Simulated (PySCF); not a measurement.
Input for PySCF:
```python
from pyscf import gto, scf, mcscf
import numpy

mol = gto.Mole()
mol.atom = '''
    O     1.39719664   -0.49191128    0.00502636
    B     0.21035898   -0.07406112    0.00075676
    O    -0.98571404   -0.94172050   -0.01182380
    O    -0.17838640    1.35156556    0.00763599
    H    -1.78424660   -0.41233325    0.00450589
    H    -1.13231782    1.43916864   -0.01499811
'''
mol.basis = 'cc-pvdz'
mol.charge = -1
mol.verbose = 4
mol.build()

mf = scf.RHF(mol)
mf.kernel()
mc = mcscf.CASSCF(mf, 6, 4)
mc.fix_spin_(ss=0.0)
mc = mc.state_average_([0.5, 0.5])
mc.kernel()
```

Problem. What is the computed nuclear repulsion energy (SA2-CASSCF(4,6)/cc-pVDZ run with PySCF)?

Solution. 105.2635 Eh

Problem. Give the SCF-reference HOMO-LUMO gap at the level SA2-CASSCF(4,6)/cc-pVDZ.

Solution. 13.48 eV

Problem. Give the SCF-reference Mulliken (on the basis functions themselves) charges in atom order at the level SA2-CASSCF(4,6)/cc-pVDZ.

Solution. O1 -0.53, B2 0.20, O3 -0.43, O4 -0.43, H5 0.09, H6 0.09

Problem. Predict the total energy of the lowest state from SA2-CASSCF(4,6)/cc-pVDZ.

Solution. -250.619796 Ha

Problem. What number of basis functions does SA2-CASSCF(4,6)/cc-pVDZ give?

Solution. 66
